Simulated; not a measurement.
Reactions of CH$_{5}$AlClFSi (`C[SiH2][Al]([F])[Cl]`).

Gas-phase electronic energies from the program, PBE0-D4/def2-TZVP geometries. CCSD(T)/CBS is the MP2 limit (def2-TZVPP, def2-QZVPP) plus CCSD(T) − MP2 in def2-TZVPP, frozen cores. This one scheme is used for every species. DFT in def2-TZVPP. B3LYP here is the variant with VWN-RPA as its local correlation; programs differ in this. def2 core potentials past Kr. For Sn outer-core shells are correlated without core-valence functions, which leaves a few kJ/mol of doubt a bond. One conformer a species, not always the lowest. Close contacts that the SMILES don't draw, and that count in the energies: Al···F 2.02 Å in `FC[SiH2][AlH][Cl]`.

```
                                                                           reaction  CCSD(T)/CBS(def2) (kJ/mol)
                     `C[SiH2][Al]([F])[Cl]` + SiH₄ → `C[SiH2][Al]([F])[SiH3]` + HCl                         168
    `C[SiH2][Al]([F])[Cl]` + `C[NH][SnH3]` → `C[SiH2][SnH3]` + `C[NH][Al]([F])[Cl]`                        -123
`C[SiH2][Al]([F])[Cl]` + `C[BH][AlH][F]` → `[F][Al]([F])[Cl]` + `C[BH][AlH][SiH2]C`                          24
                                       `C[SiH2][Al]([F])[Cl]` → `FC[SiH2][AlH][Cl]`                         283
                          `C[SiH2][Al]([F])[Cl]` + H₂ → `[F][Al]([SiH3])[Cl]` + CH₄                           ?
    `C[SiH2][Al]([F])[Cl]` + `BN(C)[SiH3]` → `BN(C)[SiH2]C` + `[F][Al]([SiH3])[Cl]`                           ?
                     `C[SiH2][Al]([F])[Cl]` + H₂O → `[OH][Al]([F])[Cl]` + `C[SiH3]`                        -123
                              `C[SiH2][Al]([F])[Cl]` + H₂ → `C[SiH2][AlH][F]` + HCl                         156
                     `C[SiH2][Al]([F])[Cl]` + H₂S → `[F][Al]([SH])[Cl]` + `C[SiH3]`                           ?
                   `C[SiH2][Al]([F])[Cl]` + CH₃SH → `C[S][Al]([F])[Cl]` + `C[SiH3]`                         -98
```

**Question.** Fill in the missing values. (Estimate.)

**Answer.** The program gave: `C[SiH2][Al]([F])[Cl]` + H₂ → `[F][Al]([SiH3])[Cl]` + CH₄: -29.9 kJ/mol; `C[SiH2][Al]([F])[Cl]` + `BN(C)[SiH3]` → `BN(C)[SiH2]C` + `[F][Al]([SiH3])[Cl]`: -9.0 kJ/mol; `C[SiH2][Al]([F])[Cl]` + H₂S → `[F][Al]([SH])[Cl]` + `C[SiH3]`: -102.9 kJ/mol.

Largest T1 diagnostic: 0.013, for `C[SiH2][Al]([F])[SiH3]`.

Wall-clock times of runs on species here (2 to 15 atoms): PBE0-D4/def2-TZVPP single point (24 runs), 0.05 to 15 s each; PBE0-D4/def2-TZVP relaxation (24 runs), 0.15 s to 4.9 min each; MP2/def2-QZVPP single point (14 runs), 11 to 45 s each; PBE0-D4/def2-TZVP vibrational analysis (20 runs), 0.15 s to 3.8 min each. They ran on 2 to 4 threads of various AMD EPYC, Arm Neoverse and Intel Xeon processors (where recorded). Some hosts were shared, and the program was a development build.
